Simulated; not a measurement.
All-electron atom: Lr2+ in [Rn] 5f14 7s1. All-electron calculation, scalar-relativistic Kohn-Sham, HCTH/407, spin-polarised, spherical densities, point nucleus; open shells are filled with parallel spins first (spin-orbit coupling, left out, can overturn this in heavy ions). Program: a radial shooting solver on a logarithmic mesh with Libxc functionals.

Local quantities along the radius. ELF = 1/(1 + alpha^2) is the electron localisation function; alpha = (tau - tau_W)/tau_unif compares the Pauli kinetic energy density with that of the uniform gas (summed over spins); r v_xc is r times the local exchange-correlation potential of spin up (hartree bohr); -r V(r) is the screened charge that the Kohn-Sham potential of spin up presents (atomic units); s = |grad rho|/(2 (3 pi^2)^(1/3) rho^(4/3)) is the reduced gradient. tau is taken from the large components.

r (bohr)	ELF	alpha	r v_xc	-r V(r)	s
0.0004858	1.000	0.01242	-0.1129	102.7	1.431
0.0006636	1.000	0.01456	-0.1193	102.5	1.194
0.0009066	1.000	0.01752	-0.1403	102.3	1.015
0.001239	1.000	0.02184	-0.1736	102.0	0.8836
0.001706	0.999	0.02872	-0.2182	101.7	0.7891
0.00233	0.998	0.03993	-0.2697	101.2	0.7309
0.003183	0.996	0.06015	-0.3271	100.5	0.7031
0.004349	0.990	0.1004	-0.3868	99.63	0.7042
0.005942	0.965	0.1895	-0.4426	98.47	0.7312
0.008117	0.860	0.4038	-0.4835	96.97	0.7677
0.01109	0.565	0.8783	-0.5004	95.02	0.7477
0.01527	0.338	1.399	-0.5435	92.48	0.5485
0.02086	0.450	1.106	-0.6713	89.39	0.3159
0.0285	0.701	0.6532	-0.8096	85.52	0.3031
0.03894	0.724	0.6169	-0.9241	80.78	0.4213
0.0532	0.446	1.115	-0.9531	75.09	0.4605
0.07267	0.403	1.217	-1.070	68.48	0.2311
0.09928	0.683	0.6818	-1.258	60.94	0.2576
0.1367	0.522	0.9567	-1.307	52.48	0.4318
0.1868	0.371	1.303	-1.363	43.80	0.2018
0.2552	0.701	0.6536	-1.587	35.12	0.2613
0.3486	0.493	1.013	-1.488	27.10	0.5299
0.4763	0.367	1.315	-1.389	19.99	0.2659
0.6507	0.640	0.7507	-1.570	13.86	0.3238
0.8889	0.492	1.015	-1.474	9.014	0.4718
1.224	0.495	1.009	-1.341	5.803	0.5592
1.672	0.455	1.095	-1.129	4.043	0.8800
2.285	0.208	1.954	-0.7970	3.093	1.412
3.121	0.284	1.589	-0.6957	2.772	1.781
4.264	0.753	0.5723	-0.3095	2.321	3.525
5.825	0.953	0.2217	-0.5143	2.515	9.278
7.958	0.958	0.2102	-0.3152	2.315	41.96

On this mesh the ELF has minima near r = 0.015, 0.062, 0.16, 0.41, 1.0, 2.7 bohr, which separate the shells, and maxima near 0.033 (0.75), 0.099 (0.68), 0.26 (0.70), 0.65 (0.64), 1.4 (0.51).

Time and hardware: the calculation behind this needed 0.43 s on one thread of Arm Neoverse V2. The host was shared with other jobs.
